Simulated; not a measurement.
Results of a calculation; reference values are marked as such.
In6+, 43 electrons, occupied as [Kr] 4d(3/2: 3, 5/2: 4).

Code: a radial shooting solver on a logarithmic mesh with Libxc functionals. Model: Dirac Kohn-Sham, PBE, spin-unpolarised, spherical densities, finite nucleus; Fermi nuclear charge, rms radius 4.6156 fm.

Energy parts (eV):
part                       energy
total                 -159810.184
kinetic                167934.499
electron-nucleus      -383883.423
Hartree                 60406.722
exchange-correlation    -4267.983

Orbitals (lengths in bohr, moments of r in powers of bohr; r(max) is where P^2 peaks):
| orbital | occ. | eigenvalue (eV) | <r> | <r^4> | r(max) |
|---|---|---|---|---|---|
| 1s1/2 | 2 | -27829.03 | 0.02971 | 3.718e-06 | 0.01922 |
| 2s1/2 | 2 | -4245.805 | 0.1281 | 0.0006500 | 0.1087 |
| 2p1/2 | 2 | -3965.866 | 0.1084 | 0.0004204 | 0.08384 |
| 2p3/2 | 4 | -3754.991 | 0.1137 | 0.0004909 | 0.08827 |
| 3s1/2 | 2 | -880.7596 | 0.3481 | 0.02943 | 0.3156 |
| 3p1/2 | 2 | -767.8184 | 0.3392 | 0.02873 | 0.3020 |
| 3p3/2 | 4 | -729.6681 | 0.3502 | 0.03245 | 0.3121 |
| 3d3/2 | 4 | -530.0519 | 0.3219 | 0.02815 | 0.2564 |
| 3d5/2 | 6 | -522.2275 | 0.3254 | 0.02926 | 0.2593 |
| 4s1/2 | 2 | -208.3517 | 0.8331 | 0.9002 | 0.7652 |
| 4p1/2 | 2 | -170.6934 | 0.8759 | 1.150 | 0.7916 |
| 4p3/2 | 4 | -163.6154 | 0.9019 | 1.290 | 0.8149 |
| 4d3/2 | 3 | -103.4962 | 1.036 | 2.536 | 0.8905 |
| 4d5/2 | 4 | -102.4182 | 1.046 | 2.626 | 0.8986 |

The highest occupied level is 4d5/2 at -102.42 eV. Summed over all electrons, <r^2> = 18.31 bohr^2, which gives a Langevin (diamagnetic) susceptibility term of -14.5 x 10^-6 cm^3/mol. The electron density at the nucleus is 1.747e+05 e/bohr^3. For comparison, the ionisation energy in NIST's Atomic Spectra Database is 109 eV (theoretical). In exact Kohn-Sham theory the highest level is minus the ionisation energy, but local and semilocal functionals leave it too shallow, through self-interaction and a potential that decays too fast; potentials with the right tail come closer. The density falls to 0.001 e/bohr^3 at r = 2.55 bohr.

Beside tabulated values, note that spin-unpolarised runs miss the spin-polarisation part of the exchange energy of open shells.

The run behind this took 0.15 s of wall time on one thread (processor not recorded).
